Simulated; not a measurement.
Problem. Am14+, 81 electrons, occupied as [Xe] 4f14 5d9 6s2 6p2 (not the ground configuration). All-electron calculation, scalar-relativistic Kohn-Sham, LDA (Slater exchange, Perdew-Wang correlation), spin-polarised, spherical densities, finite nucleus; open shells are filled with parallel spins first (spin-orbit coupling, left out, can overturn this in heavy ions); Fermi nuclear charge, rms radius 5.9048 fm. Program: a radial shooting solver on a logarithmic mesh with Libxc functionals. Some entries of the table are withheld. Estimate them.

orbital,occ.,eigenvalue (eV),r(max) (bohr),<r^2> (bohr^2)
1s up,1,-125575.0,0.007670,0.0002392
1s down,1,-125574.8,0.007670,0.0002392
2s up,1,-23992.29,0.04599,0.003558
2s down,1,-23991.94,0.04599,0.003558
2p up,3,-19773.18,0.03963,0.003233
2p down,3,-19772.81,0.03963,0.003233
3s up,1,-6320.066,0.1304,0.02279
3s down,1,-6319.805,0.1304,0.02279
3p up,3,-5157.336,0.1339,0.02472
3p down,3,-5157.060,0.1339,0.02472
3d up,5,-4193.119,0.1096,0.02063
3d down,5,-4192.796,0.1096,0.02063
4s up,1,-1834.061,0.2896,0.1043
4s down,1,-1833.639,0.2896,0.1042
4p up,3,-1453.895,0.3110,0.1226
4p down,3,-1453.461,0.3110,0.1225
4d up,5,-1087.498,0.3135,0.1329
4d down,5,-1087.014,0.3135,0.1328
4f up,7,-705.8298,0.2698,0.1287
4f down,7,-705.3349,0.2698,0.1286
5s up,1,-609.3758,0.5933,0.4265
5s down,1,-607.9893,0.5930,0.4260
5p up,3,-486.2294,(1),0.5329
5p down,3,-484.6888,(2),0.5318
5d up,5,-359.1818,0.7295,0.6850
5d down,4,-357.4383,0.7290,0.6823
6s up,1,-268.3858,1.157,(3)
6s down,1,-265.5789,1.154,(4)
6p up,2,-225.9685,(5),1.941
6p down,0,-223.0072,(6),1.944

Solution. 
(1) 5p up r(max) (bohr): 0.6576
(2) 5p down r(max) (bohr): 0.6574
(3) 6s up <r^2> (bohr^2): 1.544
(4) 6s down <r^2> (bohr^2): 1.539
(5) 6p up r(max) (bohr): 1.302
(6) 6p down r(max) (bohr): 1.300

Time and hardware: the calculation behind this needed 0.23 s of wall time on one thread (processor not recorded).
